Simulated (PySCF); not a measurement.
**Vertical excitation energies**

Compound: C₆H₉FO.
Cartesian coordinates in Å at the GFN2-xTB level; atoms count from 1:
```xyz
17
C6H9FO angstrom
C     -1.8827   -0.5782   -1.5676
C     -1.1291   -0.3417   -0.2646
C      0.2074    0.3605   -0.5191
C      0.9591    0.6293    0.7702
C      0.9642    1.8162    1.2963
O      0.9228    2.8780    1.7696
C      1.7668   -0.4848    1.3683
F      2.9561   -0.6502    0.6829
H     -2.8278   -1.0794   -1.3739
H     -2.0904    0.3669   -2.0646
H     -1.2962   -1.1986   -2.2414
H     -1.7358    0.2740    0.4027
H     -0.9545   -1.2979    0.2328
H      0.8377   -0.2616   -1.1584
H      0.0236    1.3024   -1.0382
H      2.0355   -0.2842    2.4093
H      1.2362   -1.4386    1.2856
```

The calculation used TDDFT PBE0/def2-SVPD, vertical, gas phase, core orbitals frozen in the response in PySCF 2.14.0, density-fitted response routines.

```json
{"state": "S1", "E (eV)": "3.70", "E (kJ/mol)": "357", "λ (nm)": "334.8", "f": "0.0003", "|μ| (D)": "0.14", "main configurations (H = HOMO, L = LUMO)": "H→L (99%)"}
{"state": "S2", "E (eV)": "6.12", "E (kJ/mol)": "590", "λ (nm)": "202.6", "f": "0.0094", "|μ| (D)": "0.64", "main configurations (H = HOMO, L = LUMO)": "H→L+1 (92%)"}
{"state": "S3", "E (eV)": "6.78", "E (kJ/mol)": "654", "λ (nm)": "182.9", "f": "0.044", "|μ| (D)": "1.31", "main configurations (H = HOMO, L = LUMO)": "H→L+2 (74%), H-2→L (13%)"}
{"state": "S4", "E (eV)": "6.96", "E (kJ/mol)": "672", "λ (nm)": "178.1", "f": "0.0096", "|μ| (D)": "0.60", "main configurations (H = HOMO, L = LUMO)": "H→L+3 (66%), H-2→L (11%)"}
{"state": "S5", "E (eV)": "7.14", "E (kJ/mol)": "689", "λ (nm)": "173.7", "f": "0.0068", "|μ| (D)": "0.50", "main configurations (H = HOMO, L = LUMO)": "H→L+4 (88%), H→L+3 (8%)"}
{"state": "S6", "E (eV)": "7.40", "E (kJ/mol)": "714", "λ (nm)": "167.6", "f": "0.021", "|μ| (D)": "0.86", "main configurations (H = HOMO, L = LUMO)": "H→L+5 (42%), H-2→L (30%), H→L+3 (11%)"}
```

Triplets (Tamm–Dancoff): T1 3.31 eV, H→L (99%); T2 5.18 eV, H→L+2 (55%), H→L+3 (23%), H→L+5 (11%).

The lowest singlet lies at 3.70 eV (335 nm, ultraviolet) and is dark (f under 0.0005); its leading configuration is HOMO→LUMO (99%). The strongest level in the table is S3 at 6.78 eV (183 nm, f = 0.044). Löwdin shares by element: HOMO carbon 62% or more, oxygen 21% (atoms not listed hold the other 17%); LUMO carbon 55% or more, oxygen 32%. Orbital energies (eV): HOMO-3 -10.03, HOMO-2 -9.72, HOMO-1 -9.62, HOMO -6.94, LUMO -1.13, LUMO+1 0.40, LUMO+2 0.89. Of the 6 states listed, 2 reach f = 0.01 and 1 stays under 0.0005. Weighted by f, the mean energy of these states is 6.89 eV. No computed singlet lies in the visible range (380 to 750 nm); the lowest, at 335 nm, stands 0.44 eV above its violet end (3.26 eV). Singlets were solved by full linear response, triplets in the Tamm–Dancoff approximation.

One conformer stands for the species.

Timing: the TDDFT PBE0/def2-SVPD run behind this (17 atoms in its input) took 90 s (wall time) on one thread of Arm Neoverse N1, with a peak memory of 0.94 GiB. The host was shared, so the time is rough.
